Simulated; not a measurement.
Values are calculated unless marked as measured or tabulated.
The lutetium ion Lu+, 70 electrons, occupied as [Xe] 4f14 6s2 (the NIST ground configuration).

Level of theory: scalar-relativistic Kohn-Sham, LDA (Slater exchange, Perdew-Wang correlation), spin-polarised, spherical densities, finite nucleus; Fermi nuclear charge, rms radius 5.37 fm (a radial shooting solver on a logarithmic mesh with Libxc functionals).

Energy parts (hartree):
| part | energy |
|---|---|
| total | -14552.4543 |
| kinetic | 15892.5276 |
| electron-nucleus | -35842.4729 |
| Hartree | 5688.5363 |
| exchange-correlation | -291.0453 |

Orbitals (lengths in bohr, moments of r in powers of bohr):
orbital  occ.  eigenvalue (hartree)      <r>
1s          2             -2321.801  0.01934
2s          2             -395.5660  0.08190
2p          6             -348.2590  0.07294
3s          2             -89.87654   0.2129
3p          6             -75.67418   0.2125
3d         10             -58.56649   0.1925
4s          2             -18.12975   0.4783
4p          6             -13.46557   0.5082
4d         10              -7.37457   0.5479
4f         14              -0.68994   0.7211
5s          2              -2.57951    1.168
5p          6              -1.49406    1.385
6s          2              -0.41476    3.236

The highest occupied level is 6s at -11.286 eV. Summed over all electrons, <r^2> = 56.05 bohr^2, which gives a Langevin (diamagnetic) susceptibility term of -44.4 x 10^-6 cm^3/mol. The electron density at the nucleus is 1.172e+06 e/bohr^3 (large components only). The density falls to 0.001 e/bohr^3 at r = 4.61 bohr.

Run time: the calculation behind this took 0.27 s of wall time on one thread (processor not recorded).
